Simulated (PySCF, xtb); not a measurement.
C3H7NOSi, SMILES N1CCOC=1[SiH3].

GFN2-xTB (xtb 6.7.1) at its own geometry gives an orbital gap of 4.07 eV and a dipole moment of 1.17 D.

Geometry optimised at r2SCAN-D4/def2-SVP. Other conformers were not sampled.

Problem. What does r2SCAN/def2-TZVP in PySCF give? (The exact figures need the calculation; the answer reports its results.)

Solution. gap 5.07 eV (levels -6.20 and -1.12 eV), dipole 1.65 D.
